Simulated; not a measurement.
H4Al2F4N2, singlet, geometry from GFN2-xTB (such geometries of metal compounds can be far from the true shape); MP2/def2-SVP run with an electronic-structure code.

The program was given this input:
Input:
```yaml
crystal:
  periodic: [false, false, false]
  atoms:
    - {symbol: Al, position_ang: [1.33960302, -0.03754370, -0.02290209]}
    - {symbol: Al, position_ang: [-1.33960302, 0.03754370, 0.02290209]}
    - {symbol: N, position_ang: [0.03897850, 1.40301869, -0.02003304]}
    - {symbol: H, position_ang: [0.04165688, 2.00172129, -0.84482882]}
    - {symbol: H, position_ang: [0.07019173, 2.02423356, 0.78734413]}
    - {symbol: F, position_ang: [2.12685349, -0.03881342, 1.41993496]}
    - {symbol: F, position_ang: [2.07594863, -0.07897428, -1.49178681]}
    - {symbol: N, position_ang: [-0.03897850, -1.40301869, 0.02003304]}
    - {symbol: H, position_ang: [-0.07019173, -2.02423356, -0.78734413]}
    - {symbol: H, position_ang: [-0.04165688, -2.00172129, 0.84482882]}
    - {symbol: F, position_ang: [-2.07594863, 0.07897428, 1.49178681]}
    - {symbol: F, position_ang: [-2.12685349, 0.03881342, -1.41993496]}
basis:
  gaussian:
    orbitals: def2-SVP
magnetization: {spin_polarized: false}
correlation: {method: mp2}
```

Q: Write the output that the program gives for this input, abridged.

A: 
```
Functional definition: HF
1316 factors; integrals over basis functions are off by at most 9.3e-4 eV
mean field evaluation 1: about -27008.0915 eV, gradient 5.9e1 eV
mean field evaluation 2: about -27008.1536 eV, gradient 5.9e1 eV
mean field evaluation 4: about -27014.4622 eV, gradient 3.0e0 eV
mean field evaluation 8: about -27014.5071 eV, gradient 2.4e-1 eV
mean field evaluation 16: about -27014.5073 eV, gradient 9.0e-7 eV
mean field -27014.50729608 eV, -992.7648320402 hartree, gradient 9.0e-7 eV, S^2 0.000000; 0 other end points of the search recorded, 0 dependent functions left out
16 core orbitals not correlated
reference -27014.50729608 eV, -992.7648320402 hartree; 24, 24 occupied and 100, 100 virtual orbitals, 1316 factors
second order -33.04135447 eV of doubles, -0.00000000 eV of singles
Total energy: -27047.54865055 eV, -993.9790794208 hartree
```
